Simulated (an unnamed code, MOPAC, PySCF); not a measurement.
Molecule: HBr₂, charge -1, multiplicity 1. SMILES: Br.[Br-]
Geometry from a B3LYP-D3(BJ)/def2-TZVP (unnamed code) optimisation:
```xyz
3

Br     0.0000     0.0000    -1.7252
H      0.0000     0.0000     0.0000
Br     0.0000     0.0000     1.7252
```
Charge -1, spin multiplicity 1.

Unscaled harmonic wavenumbers (cm⁻¹) in rising order, each level at the stationary point that it reaches from this structure (no distance between atoms moves by over 0.3 Å); the order of modes can differ between levels, and a negative number is imaginary. B3LYP-D3(BJ)/def2-TZVP (PySCF, at the structure above): 196, 714, 714, 789.

PM6 (MOPAC): 217, 601, 601, 1464. Zero-point energy 4.1 against 3.4 kcal/mol; where all levels lie over 400 cm⁻¹, the wavenumbers are on average 1.180 times those of B3LYP-D3(BJ)/def2-TZVP.

PM7 (MOPAC): 221, 539, 539, 793. Zero-point energy 3.0 against 3.4 kcal/mol; where all levels lie over 400 cm⁻¹, the wavenumbers are on average 0.838 times those of B3LYP-D3(BJ)/def2-TZVP.

HF/3-21G (unnamed code): 196, 765, 787, 787. Zero-point energy 3.6 against 3.4 kcal/mol; where all levels lie over 400 cm⁻¹, the wavenumbers are on average 1.057 times those of B3LYP-D3(BJ)/def2-TZVP.

B3LYP/6-31G* with LANL2DZ past Ar (unnamed code): 178, 671, 671, 946. Zero-point energy 3.5 against 3.4 kcal/mol; where all levels lie over 400 cm⁻¹, the wavenumbers are on average 1.027 times those of B3LYP-D3(BJ)/def2-TZVP.
